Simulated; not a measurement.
Reactions of C₅H₈O (`CC(=O)C1CC1`).

Computed with an electronic-structure code on PBE0-D4/def2-TZVP structures; ΔE is electronic, products minus reactants. CCSD(T)/CBS adds triple-zeta CCSD(T) − MP2 to the extrapolated MP2 energy (def2 sets, frozen cores). This one scheme is used for every species. Elements past krypton have def2 core potentials. For I, Sn outer-core shells are correlated without core-valence functions, which leaves a few kJ/mol of doubt a bond. Each species was taken in one conformer, which may not be the lowest. Close contacts that the SMILES don't draw, and that count in the energies: Sn···O 2.65 Å in `CC(=O)[O][SnH3]`.

```
                                                  reaction  HF/CBS(def2) (eV)  CCSD(T)/CBS(def2) (eV)
             `CC(=O)C1CC1` + H–F → `FC1CC1` + acetaldehyde               0.68                    1.01
                  `CC(=O)C1CC1` + HI → `CC(=O)I` + `C1CC1`               0.28                    0.11
`CC(=O)C1CC1` + `[OH][SnH3]` → `CC(=O)[O][SnH3]` + `C1CC1`              -0.66                   -0.57
         `CC(=O)C1CC1` + `C#N` → `N#CC1CC1` + acetaldehyde              -0.05                    0.10
```

Largest T1 diagnostic: 0.016, for `CC(=O)[O][SnH3]`.

Wall times of runs on species here (2 to 14 atoms): PBE0-D4/def2-TZVP relaxation (11 runs), 0.76 to 70 s each; PBE0-D4/def2-TZVP vibrational analysis (11 runs), 1.2 s to 3.8 min each. They ran on 2 to 4 threads of various Arm Neoverse and Intel Xeon processors (where recorded). Some hosts were shared, so the times are rough. The program was a development build.
